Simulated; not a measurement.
Consider the formal exchange of groups at the In–C bond: `FC[CH2][InH][SH]` + `CC(O)Cl` → `C[CH](O)[InH][SH]` + `FCCCl`.

Calculated with an electronic-structure code (gas phase, PBE0-D4/def2-TZVP geometries, no zero-point term in ΔE). CCSD(T)/CBS adds triple-zeta CCSD(T) − MP2 to the extrapolated MP2 energy (def2 sets, frozen cores). This one scheme is used for every species. DFT in def2-TZVPP. B3LYP here is the variant with VWN-RPA as its local correlation; programs differ in this. def2 core potentials past Kr. For In outer-core shells are correlated without core-valence functions, which leaves a few kJ/mol of doubt a bond. Each species was taken in one conformer, which may not be the lowest. Close contacts that the SMILES don't draw, and that count in the energies: In···F 2.64 Å in `FC[CH2][InH][SH]`.

`FC[CH2][InH][SH]`:

Z-matrix (Å, degrees):
```
C
C 1 1.500
F 1 1.426 2 109.3
H 1 1.091 2 112.6 3 -116.9
H 1 1.091 2 114.3 3 117.3
In 2 2.177 1 103.2 3 17.4
H 2 1.090 1 112.8 3 -99.9
H 2 1.090 1 112.0 3 136.9
S 6 2.396 2 115.4 1 -109.9
H 6 1.713 2 128.7 1 74.1
H 9 1.343 6 94.2 2 2.9
```

`CC(O)Cl`:

Z-matrix (Å, degrees):
```
C
C 1 1.507
H 1 1.090 2 111.0
H 1 1.093 2 110.4 3 120.0
H 1 1.093 2 109.0 3 -120.3
O 2 1.375 1 114.0 3 177.9
Cl 2 1.825 1 108.5 3 -58.1
H 2 1.089 1 112.3 3 56.5
H 6 0.963 2 108.9 1 51.9
```

`C[CH](O)[InH][SH]`:

Cartesian coordinates in Å:
```
C 0.196 -1.612 0.447
C -0.108 -0.145 0.681
O -1.485 0.149 0.526
In 1.121 1.212 -0.541
S -0.310 2.710 -1.751
H 0.009 -1.910 -0.589
H -0.432 -2.238 1.090
H 1.243 -1.835 0.668
H 0.115 0.105 1.721
H -1.761 -0.133 -0.351
H 2.803 1.400 -0.839
H -1.391 2.298 -1.063
```

`FCCCl`:

Cartesian coordinates in Å:
```
F 1.499 0.567 0.859
C 0.158 0.540 0.532
C -0.060 -0.534 -0.505
Cl -1.782 -0.584 -0.936
H -0.124 1.521 0.143
H -0.417 0.330 1.437
H 0.218 -1.514 -0.119
H 0.507 -0.326 -1.411
```

```json
{"level": "r2SCAN-D4", "ΔE (kJ/mol)": "60.6"}
{"level": "B2PLYP", "ΔE (kJ/mol)": "57.1"}
{"level": "PBE0", "ΔE (kJ/mol)": "56.4"}
{"level": "B3LYP", "ΔE (kJ/mol)": "54.1"}
{"level": "HF/def2-TZVPP", "ΔE (kJ/mol)": "60.8"}
{"level": "MP2/def2-TZVPP", "ΔE (kJ/mol)": "60.6"}
{"level": "CCSD(T)/def2-TZVPP", "ΔE (kJ/mol)": "58.3"}
{"level": "MP2/CBS(def2)", "ΔE (kJ/mol)": "61.2"}
```

Question: What does CCSD(T)/CBS give? (Estimate.)

Answer: The calculation gave: +59.0 kJ/mol. The listed levels differ from it by 1.6, -1.9, -2.6, -4.9, 1.8, 1.6, -0.7, 2.2 kJ/mol.

Largest T1 diagnostic among the species: 0.014.

From PBE to PBE0 (25 % exact exchange), in def2-TZVPP and without D4, ΔE moves by +3.2 kJ/mol.

CCSD(T)/CBS has its own doubt, a few kJ/mol and more with outer-core shells, so smaller differences from it don't rank the levels.

Wall-clock times of runs on species here (8 to 12 atoms): PBE0-D4/def2-TZVPP single point (4 runs), 2.1 to 5.5 s each on 2 to 4 threads, plus one NVIDIA H100 GPU for one of the runs; r2SCAN-D4/def2-TZVPP single point (4 runs), 2.8 to 9.5 s each on 2 to 4 threads, plus one NVIDIA H100 GPU for one of the runs; PBE0-D4/def2-TZVP relaxation (4 runs), 15 to 95 s each on 2 to 4 threads, plus one NVIDIA H100 GPU for one of the runs; CCSD(T)/def2-TZVPP single point (4 runs), 2.2 s to 6.7 min each on 2 to 4 threads, plus one NVIDIA H100 GPU for 2 of the runs; PBE0-D4/def2-TZVP vibrational analysis (2 runs), 3.3 to 3.7 min each on 2 to 4 threads. They ran on various AMD EPYC and Arm Neoverse processors. The hosts and some GPUs were shared with other jobs. The program was a development build.
